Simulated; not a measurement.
Input (r2SCANh/def2-TZVPD):

Input:
```yaml
crystal:
  periodic: [false, false, false]
  atoms:
    - {symbol: Ga, position_ang: [-0.00000000, -0.00000000, -0.87130525]}
    - {symbol: Cl, position_ang: [0.00000000, 0.00000000, 1.58885075]}
basis:
  gaussian:
    orbitals: def2-TZVPD
hamiltonian:
  xc: {name: r2SCANh}
total_charge: -1
magnetization: {spin_polarized: true, initial_magnetization: 1}
output: {forces: true}
```

End of the output:

```
WARN dft: RAYON_NUM_THREADS=1 ignored (pool sized by the plan → 1); use --threads N
Functional definition: r2SCANh
integrals: 0.03 GiB planned
687 factors; their error is unknown
mean field: 0.48 GiB planned
mean field evaluation 1: about -64897.8634 eV, gradient 2.5e1 eV
mean field evaluation 2: about -64896.2125 eV, gradient 3.4e1 eV
mean field evaluation 4: about -64901.3394 eV, gradient 1.2e0 eV
mean field evaluation 8: about -64901.4098 eV, gradient 3.9e-2 eV
mean field evaluation 16: about -64901.4098 eV, gradient 7.9e-5 eV
mean field -64901.40984038 eV, -2385.0828198784 hartree, gradient 7.9e-5 eV, S^2 0.758182; 1 other end points of the search recorded, 0 dependent functions left out
the calculation of the forces begins
reference -64901.40986635 eV, -2385.0828208327 hartree; 25, 24 occupied and 75, 76 virtual orbitals, 687 factors
Total energy: -64901.40986635 eV, -2385.0828208327 hartree
Atom 0 at    -0.000000    -0.000000    -0.871305 Å, force    -0.000000    -0.000000     0.325022 eV/Å
Atom 1 at     0.000000     0.000000     1.588851 Å, force    -0.000000    -0.000000    -0.325022 eV/Å
Dipole moment:     0.000000    -0.000000    -0.147337 e Å
```
